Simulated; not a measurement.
Lv10+, configuration [Rn] 5f13 6d7 (not the ground configuration).

Method: scalar-relativistic Kohn-Sham, PBE, spin-polarised, spherical densities, finite nucleus; open shells are filled with parallel spins first (spin-orbit coupling, left out, can overturn this in heavy ions); Fermi nuclear charge, rms radius 6.12 fm (estimated from 0.836 A^(1/3) + 0.57 fm); computed with a radial shooting solver on a logarithmic mesh with Libxc functionals.

Energy parts (hartree):
part                        energy
total                  -51615.0238
kinetic                 70684.4487
electron-nucleus      -139064.1233
Hartree                 17489.5582
exchange-correlation     -724.9073

Orbitals (lengths in bohr, moments of r in powers of bohr; <r^-3> diverges for s and p1/2):
| orbital | occ. | eigenvalue (hartree) | <r^-3> | <1/r> | <r^2> |
|---|---|---|---|---|---|
| 1s down | 1 | -7796.532 | - | 206.4 | 0.0001233 |
| 1s up | 1 | -7796.532 | - | 206.4 | 0.0001233 |
| 2s up | 1 | -1621.427 | - | 48.66 | 0.001784 |
| 2s down | 1 | -1621.419 | - | 48.67 | 0.001784 |
| 2p up | 3 | -1186.026 | 138300 | 32.97 | 0.001944 |
| 2p down | 3 | -1186.018 | 138300 | 32.97 | 0.001944 |
| 3s up | 1 | -442.9377 | - | 17.13 | 0.01171 |
| 3s down | 1 | -442.9226 | - | 17.13 | 0.01171 |
| 3p up | 3 | -327.3960 | 36990 | 12.93 | 0.01456 |
| 3p down | 3 | -327.3791 | 36990 | 12.93 | 0.01456 |
| 3d up | 5 | -262.5255 | 3062 | 11.54 | 0.01254 |
| 3d down | 5 | -262.5084 | 3062 | 11.54 | 0.01254 |
| 4s up | 1 | -133.2086 | - | 7.456 | 0.05223 |
| 4s down | 1 | -133.1934 | - | 7.455 | 0.05224 |
| 4p up | 3 | -95.88067 | 10920 | 5.905 | 0.06796 |
| 4p down | 3 | -95.86849 | 10920 | 5.905 | 0.06795 |
| 4d up | 5 | -71.24283 | 856.8 | 5.257 | 0.07347 |
| 4d down | 5 | -71.22852 | 856.7 | 5.258 | 0.07346 |
| 4f up | 7 | -49.08686 | 201.1 | 4.884 | 0.06575 |
| 4f down | 7 | -49.06855 | 201.1 | 4.884 | 0.06573 |
| 5s up | 1 | -40.20040 | - | 3.549 | 0.1983 |
| 5s down | 1 | -40.15577 | - | 3.550 | 0.1983 |
| 5p up | 3 | -27.62820 | 3224 | 2.852 | 0.2709 |
| 5p down | 3 | -27.57895 | 3225 | 2.852 | 0.2708 |
| 5d up | 5 | -18.48427 | 227.9 | 2.449 | 0.3420 |
| 5d down | 5 | -18.43397 | 227.9 | 2.449 | 0.3418 |
| 6s up | 1 | -12.42452 | - | 1.678 | 0.7631 |
| 6s down | 1 | -12.35379 | - | 1.683 | 0.7595 |
| 5f up | 7 | -10.18628 | 41.88 | 2.049 | 0.4563 |
| 5f down | 6 | -10.13077 | 41.99 | 2.052 | 0.4546 |
| 6p up | 3 | -8.70433 | 777.7 | 1.317 | 1.133 |
| 6p down | 3 | -8.60676 | 785.8 | 1.322 | 1.129 |
| 6d up | 5 | -5.91112 | 45.61 | 1.052 | 1.692 |
| 6d down | 2 | -5.80350 | 45.66 | 1.052 | 1.700 |

The highest occupied level is 6d down at -157.92 eV. The spin density at the nucleus is -276.1 e/bohr^3 (1s -2.7, 2s -34.6, 3s -23.3, 4s 52.7, 5s -77.7, 6s -190.5). The electron density at the nucleus is 5.916e+07 e/bohr^3 (large components only). The density falls to 0.001 e/bohr^3 at r = 2.61 bohr. Spin moment in Bohr magnetons: 4. Summed over all electrons, <r^2> = 33.95 bohr^2, which gives a Langevin (diamagnetic) susceptibility term of -26.9 x 10^-6 cm^3/mol.

Cost: the run behind this took 0.3 s (wall time) on one thread (processor not recorded).
